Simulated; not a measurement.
Question: Species: neutral mendelevium. Configuration: [Rn] 5f13 7s2. Method: scalar-relativistic Kohn-Sham, r2SCAN, spin-polarised, spherical densities, finite nucleus; open shells are filled with parallel spins first (spin-orbit coupling, left out, can overturn this in heavy ions); meta-GGA in the generalised Kohn-Sham scheme; Fermi nuclear charge, rms radius 5.89 fm (estimated from 0.836 A^(1/3) + 0.57 fm); hard spherical wall at 8 bohr; computed with a radial shooting solver on a logarithmic mesh with Libxc functionals. Some entries of the table are withheld. Estimate them.

orbital  occ.  eigenvalue (hartree)  <1/r> (bohr^-1)
1s down     1             -5378.764            146.7
1s up       1             -5378.764            146.7
2s up       1             -1045.083            34.68
2s down     1             -1045.083            34.68
2p up       3             -835.9227            27.27
2p down     3             -835.9226            27.27
3s up       1             -272.0391            12.65
3s down     1             -272.0312            12.66
3p up       3             -215.0330            10.61
3p down     3             -215.0245            10.61
3d up       5             -172.4438            9.710
3d down     5             -172.4372            9.710
4s up       1             -73.17036            5.542
4s down     1             -73.16679            5.541
4p up       3             -54.57716            4.747
4p down     3             -54.57513            4.747
4d up       5             -38.26399            4.276
4d down     5             -38.26126            4.276
4f up       7             -21.89990            3.932
4f down     7             -21.89350            3.932
5s up       1             -16.86237            2.555
5s down     1             -16.84194            2.557
5p up       3             -10.92594            2.168
5p down     3             -10.89789            2.169
5d up       5              -5.30688            1.825
5d down     5              -5.27427            1.827
6s up       1              -2.31511            1.080
6s down     1              -2.29130            1.077
6p up       3              -0.95263           0.8180
6p down     3              -0.93830           0.8141
5f up       7              -0.20189            1.250
5f down     6              -0.17294            1.244
7s up       1              -0.13817           0.3356
7s down     1              -0.13673           0.3342
6d up       0                   (1)           0.3950
6d down     0                   (2)           0.3905
7p up       0               0.02347           0.2702
7p down     0               0.02422           0.2699
6f up       0               0.30548           0.2289
6f down     0               0.30602           0.2301

Answer: 
(1) 6d up eigenvalue (hartree): 0.01613
(2) 6d down eigenvalue (hartree): 0.01891

Run time: the run behind this took 0.35 s of wall time on one thread (processor not recorded).
